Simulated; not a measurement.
Series: H-ended Ge [110] rods of face-fused adamantane cages. Isolated molecules, 0 K electronic values unless said otherwise. Each species was relaxed from one start; no search for lower structures was made at this level.

The numbers are results of PBE-D3(BJ)/def2-SVP, not measurements. All candidates: neutral, multiplicity 1.

```
Item                                      Result
--------------------------------------  --------
dipole moment                             0.06 D
LUMO                                    -1.80 eV
vertical ionisation energy (Delta-SCF)   7.38 eV
```

Q: Identify which member has these values.
(A) Ge26H32 rod of 5 cages
(B) Ge14H20 rod of 2 cages
(C) Ge10H16 rod of 1 cage
(D) Ge18H24 rod of 3 cages

A: D, Ge18H24 rod of 3 cages. The others give Ge10H16 rod of 1 cage: 0.00 D, -1.40 eV, 8.28 eV; Ge14H20 rod of 2 cages: 0.00 D, -1.50 eV, 7.68 eV; Ge26H32 rod of 5 cages: 0.07 D, -2.10 eV, 6.87 eV
